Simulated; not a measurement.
**A rate constant, worked out**

An elementary step of CH5BrOSi, singlet (CH₅BrOSi ([CH3][SiH]([OH])[Br]) → CH₄OSi ([CH3][SiH][O]) + HBr; Si–Br, O–H broken or loosened, Br–H formed or tightened). The start structure is the reactant molecule, and the electronic barrier above it is 2.758 eV by CCSD(T) at an estimated basis limit (MP2 extrapolated from triple and quadruple zeta, plus CCSD(T) − MP2 in triple zeta). Basis: def2-TZVPP and def2-QZVPP; cores frozen in the correlated methods. Filled d shells of the heavier atoms are correlated. The def2 sets are not built for correlating such inner shells, so the correlated values are less sure here. Extrapolation: Hartree–Fock as exp(−7.88 √X), correlation as X^−2.97. Harmonic wavenumbers at PBE0-D4/def2-TZVP, in cm⁻¹:

Start: 146, 162, 203, 267, 281, 412, 670, 736, 744, 838, 860, 881, 955, 1280, 1441, 1443, 2228, 3056, 3143, 3152, 3922.

Saddle: 124i, 75, 115, 219, 338, 479, 656, 712, 784, 880, 952, 1000, 1165, 1273, 1396, 1409, 1458, 2279, 3037, 3117, 3161.

Work out the transition-state-theory rate constant at 500 K from these numbers alone (harmonic vibrations; rotation, path degeneracy and anharmonicity left out), and the Wigner tunnelling factor. Use 1 cm⁻¹ = 1.2398 × 10⁻⁴ eV and k_B = 8.617 × 10⁻⁵ eV/K.

Zero-point energies, half the sums: start 26820/2 cm⁻¹ = 1.6626 eV; saddle, real modes only, 24505/2 cm⁻¹ = 1.5191 eV.
Barrier with zero-point energy: 2.758 + 1.5191 − 1.6626 = 2.6145 eV.
k_BT = 0.04309 eV, so the barrier is 60.68 k_BT.
Vibrational partition functions from the zero-point level, ln q = −Σ ln(1 − exp(−hν/k_BT)): start 5.251, saddle 5.166.
k = (k_BT/h) exp(ln q‡ − ln q) exp(−E0/k_BT), with log₁₀(k_BT/h in s⁻¹) = 13.02: log₁₀ k = 13.02 + (-0.085 − 60.68)/2.3026 = -13.37, so k ≈ 4 × 10^(-14) s⁻¹.
Wigner factor: 1 + (hν‡/k_BT)²/24 = 1 + (0.36)²/24 = 1.01. A change of 1 kcal/mol (0.043 eV) in the barrier would change k by a factor of 2.7 at this temperature.

No T1 diagnostic of these runs exceeds 0.015.

Labels in which every atom is bracketed show which atoms are joined, not bond orders.

For scale, one of the runs: CCSD(T)/def2-TZVPP, 222 basis functions, launched by `dft run in.yaml --threads 4 --pin off --events-out ev --progress --plain --max-ram 9574MiB`. The run took 2.2 min on 4 CPU threads of an Arm Neoverse V1 (shared host), with 3.5 GiB of host memory at its peak.
